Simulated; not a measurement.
CH7AlBNOSi, relaxed with RKS PBE-D4/def2-SVP from a rough embedded geometry. The force threshold is 0.03 eV/Å; the program also tests the step.

The species carries charge 0 and has multiplicity 1. The bonds changed during the relaxation, so this is another structure than the one it started from.

Start:

```xyz
13

B    -0.678   -0.386    1.800
C    -0.997    0.814    0.891
N    -1.855    1.649    1.261
Al   -0.092    1.160   -0.842
Si    1.555   -0.460   -1.578
O     0.775   -1.993   -1.845
H    -1.242   -0.599    2.786
H     0.139   -1.185    1.392
H    -2.442    1.561    2.156
H    -0.388    2.394   -1.678
H     2.587   -0.625   -0.554
H     2.095    0.014   -2.840
H     0.543   -2.344   -0.948
```

Task: By how much does the energy fall, and how many steps does the optimiser take? (Estimate.)

Result: The calculation gave: 2.37 eV, in 46 steps, 2 of them rejected.

Task: Which bonds change most? (Best estimate.)

Result: the program gave: N3–Al4 from 2.788 to 1.984 Å; C2–Al4 from 1.986 to 2.149 Å; B1–C2 from 1.539 to 1.448 Å; Al4–H10 from 1.520 to 1.595 Å.

Task: Give the relaxed structure. (Estimate.)

Result: Computed: 
```xyz
13

B    -1.338   -0.685    1.194
C    -0.868    0.656    1.470
N    -0.371    1.777    1.126
Al   -0.553    0.894   -0.642
Si    1.523   -0.254   -1.274
O     1.289   -1.934   -1.168
H    -2.527   -0.891    1.047
H    -0.543   -1.601    1.334
H    -0.156    2.532    1.792
H    -1.820    1.487   -1.407
H     2.654    0.210   -0.376
H     1.974   -0.002   -2.688
H     0.735   -2.188   -0.407
```
